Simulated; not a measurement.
C2H7BO, SMILES `CBOC`. The species carries charge 0 and has multiplicity 1.

```tsv
atom	x (Å)	y (Å)	z (Å)
C1	0.067	-1.126	1.549
B2	-0.030	0.066	0.547
O3	0.056	-0.169	-0.778
C4	-0.027	0.866	-1.733
H5	0.215	-2.091	1.061
H6	0.885	-0.960	2.258
H7	-0.841	-1.178	2.160
H8	-0.182	1.206	0.919
H9	0.889	0.875	-2.328
H10	-0.160	1.841	-1.256
H11	-0.872	0.670	-2.398
```

What are the harmonic wavenumbers in cm⁻¹ at PBE0-D4/def2-TZVP (finite differences of forces, unscaled)? (An estimate is asked.)

The program gave: 101, 144, 189, 265, 452, 681, 770, 985, 1026, 1035, 1149, 1189, 1215, 1321, 1396, 1452, 1454, 1489, 1494, 1511, 2531, 3037, 3037, 3095, 3118, 3123, 3137.

Is this a minimum?

Yes, all 27 modes are real.

Give the ideal-gas thermochemistry at 298.15 K and 1 bar (rigid rotor, harmonic oscillator; point group Cs, symmetry number 1).

Zero-point energy 241.6 kJ/mol; H(298) − E = 259.7 kJ/mol; entropy 309.5 J/(mol·K), of which translation 159.5, rotation 100.2, vibration 49.8; G(298) − E = 167.4 kJ/mol.

Wall times of runs on this molecule (11 atoms): PBE0-D4/def2-TZVP relaxation, 19 s; PBE0-D4/def2-TZVP vibrational analysis, 2.5 min. They ran on 2 threads (processor not recorded). The program was a development build.
